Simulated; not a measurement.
Species: Ts. Configuration: [Rn] 5f14 6d10 7s2 7p5 (a chosen configuration; the ground configuration is not known). Calculated with a radial shooting solver on a logarithmic mesh with Libxc functionals: Dirac Kohn-Sham, PBE, spin-unpolarised, spherical densities, point nucleus; open shells fill j = l - 1/2 first.

Normalised radial functions P(r) = r R(r) (large component), r in bohr:

| r | 6d5/2 | 7p1/2 |
|---|---|---|
| 0.002146 | 0.0002 | 0.0423 |
| 0.002518 | 0.0003 | 0.0470 |
| 0.002955 | 0.0005 | 0.0522 |
| 0.003468 | 0.0007 | 0.0580 |
| 0.00407 | 0.0011 | 0.0644 |
| 0.004776 | 0.0017 | 0.0714 |
| 0.005604 | 0.0026 | 0.0787 |
| 0.006577 | 0.0039 | 0.0863 |
| 0.007718 | 0.0060 | 0.0937 |
| 0.009057 | 0.0090 | 0.1004 |
| 0.01063 | 0.0134 | 0.1057 |
| 0.01247 | 0.0198 | 0.1084 |
| 0.01464 | 0.0289 | 0.1072 |
| 0.01718 | 0.0416 | 0.1005 |
| 0.02032 | 0.0597 | 0.0859 |
| 0.02384 | 0.0826 | 0.0632 |
| 0.02798 | 0.1115 | 0.0314 |
| 0.03284 | 0.1460 | -0.0087 |
| 0.03853 | 0.1845 | -0.0538 |
| 0.04522 | 0.2230 | -0.0979 |
| 0.05307 | 0.2546 | -0.1320 |
| 0.06227 | 0.2696 | -0.1454 |
| 0.07308 | 0.2563 | -0.1280 |
| 0.08576 | 0.2038 | -0.0751 |
| 0.1006 | 0.1069 | 0.0079 |
| 0.1181 | -0.0280 | 0.1018 |
| 0.1386 | -0.1782 | 0.1757 |
| 0.1626 | -0.3047 | 0.1951 |
| 0.1909 | -0.3604 | 0.1381 |
| 0.224 | -0.3067 | 0.0115 |
| 0.2649 | -0.1245 | -0.1487 |
| 0.3109 | 0.1281 | -0.2559 |
| 0.3649 | 0.3740 | -0.2546 |
| 0.4282 | 0.5141 | -0.1250 |
| 0.5025 | 0.4750 | 0.0902 |
| 0.5897 | 0.2461 | 0.2986 |
| 0.692 | -0.1133 | 0.4013 |
| 0.812 | -0.4995 | 0.3411 |
| 0.9529 | -0.8082 | 0.1269 |
| 1.118 | -0.9716 | -0.1746 |
| 1.312 | -0.9758 | -0.4721 |
| 1.54 | -0.8544 | -0.6881 |
| 1.807 | -0.6650 | -0.7836 |
| 2.121 | -0.4641 | -0.7614 |
| 2.489 | -0.2910 | -0.6536 |
| 2.921 | -0.1633 | -0.5030 |
| 3.455 | -0.0783 | -0.3412 |
| 4.054 | -0.0339 | -0.2109 |
| 4.758 | -0.0126 | -0.1159 |
| 5.583 | -0.0039 | -0.0560 |
| 6.552 | -0.0010 | -0.0234 |
| 7.689 | -0.0002 | -0.0083 |
| 9.023 | 0.0000 | -0.0024 |
| 10.59 | 0.0000 | -0.0005 |

6d5/2: eigenvalue -27.111 eV, 3 radial nodes at r = 0.115, 0.288, 0.660 bohr, <r> = 1.40 bohr, 90 % of the charge inside 2.05 bohr. 7p1/2: eigenvalue -12.200 eV, 5 radial nodes at r = 0.0318, 0.0993, 0.227, 0.472, 1.02 bohr, <r> = 2.21 bohr, 90 % of the charge inside 3.24 bohr.

Cost: the run behind this took 0.24 s (wall time) on one thread (processor not recorded).
